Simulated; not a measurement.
The same group exchange along the group Mg, Zn, Cd.

Isolated molecules relaxed with PBE0-D4/def2-TZVP; ΔE leaves out vibrations. CCSD(T)/CBS adds triple-zeta CCSD(T) − MP2 to the extrapolated MP2 energy (def2 sets, frozen cores). DFT in def2-TZVPP. def2 core potentials past Kr. For Cd, Mg, Se outer-core shells are correlated without core-valence functions, which leaves a few kJ/mol of doubt a bond. Scalar relativity is left out up to krypton. One conformer a species, not always the lowest.

```
                                                               reaction  r2SCAN-D4 (eV)  HF/CBS(def2) (eV)  MP2/CBS(def2) (eV)  ωB97M-V (eV)  CCSD(T)/CBS(def2) (eV)
`C[O][Mg][NH2]` + `CO[SiH2][SeH]` → `CO[SiH](C)[SeH]` + `[NH2][Mg][OH]`           -1.22              -0.97               -1.33         -1.23                   -1.23
`C[O][Zn][NH2]` + `CO[SiH2][SeH]` → `CO[SiH](C)[SeH]` + `[NH2][Zn][OH]`           -1.30              -1.07               -1.43         -1.30                   -1.33
`C[O][Cd][NH2]` + `CO[SiH2][SeH]` → `CO[SiH](C)[SeH]` + `[NH2][Cd][OH]`           -1.29              -1.07               -1.43         -1.29                   -1.33
```

Largest T1 diagnostic: 0.017, for `[NH2][Zn][OH]`.

Wall-clock times of runs on species here: PBE0-D4/def2-TZVP vibrational analysis (7 runs), 16 s to 2.2 min each. They ran on 2 to 4 threads of various AMD EPYC and Arm Neoverse processors (where recorded). Some shared hosts; development build.
